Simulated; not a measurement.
Computed with an electronic-structure code on PBE0-D4/def2-TZVP structures; ΔE is electronic, products minus reactants. CBS: MP2 limit from def2 TZ/QZ plus the TZ coupled-cluster correction, frozen cores. This one scheme is used for every species. DFT in def2-TZVPP. B3LYP here is the variant with VWN-RPA as its local correlation; programs differ in this. HSE06 is defined as in plane-wave codes. Each species was taken in one conformer, which may not be the lowest.

Reaction (formal exchange of groups at a B–B bond): `CBBC` + `[AlH2][SiH2][SiH3]` → `CB[SiH2][SiH2][AlH2]` + `BC`

```tsv
level	ΔE (kJ/mol)	difference from CCSD(T)/CBS
revPBE-D4	-3.8	-0.7
BLYP-D4	3.2	6.3
PBE	5.9	9.0
r2SCAN	1.8	4.9
PBE0	4.4	7.5
B3LYP	16.0	19.1
HSE06	4.5	7.6
BHLYP	13.9	17.0
LC-ωPBE	4.7	7.8
MP2/def2-QZVPP	-5.0	-1.9
CCSD(T)/CBS	-3.1	0
```

Problem. What do rigid-rotor, harmonic-oscillator terms from PBE0-D4/def2-TZVP frequencies (298.15 K, 1 bar) make of the CCSD(T)/CBS value? (An estimate is asked.)

Solution. Computed: ΔZPE = +2.4 kJ/mol, ΔH = -1.5 kJ/mol, ΔS = -25 J/(mol·K), ΔG = +6.0 kJ/mol.

Largest T1 diagnostic among the species: 0.014.

The D4 term adds −13.2 kJ/mol with B3LYP and −7.2 kJ/mol with PBE0; it sums over pairs of atoms, weighted by their polarisabilities, and B3LYP, whose exchange is more repulsive, gets the larger term. In def2-TZVPP, CCSD(T) changes the Hartree–Fock value by −22.9 kJ/mol (the triples alone add −4.6 kJ/mol) and MP2 changes it by −25.4 kJ/mol.

CCSD(T)/CBS has its own doubt, a few kJ/mol and more with outer-core shells, so smaller differences from it don't rank the levels.

Wall times of runs on species here (7 to 15 atoms): revPBE-D4/def2-TZVPP single point (4 runs), 1.2 to 3.5 s each; LC-wPBE/def2-TZVPP single point (4 runs), 1.5 to 4.5 s each; MP2/def2-QZVPP single point (3 runs), 20 to 46 s each; CCSD(T)/def2-TZVPP single point (4 runs), 7 s to 20 min each. They ran on 2 to 4 threads of various Arm Neoverse and Intel Xeon processors (where recorded). Some hosts were shared with other jobs. The program was a development build.
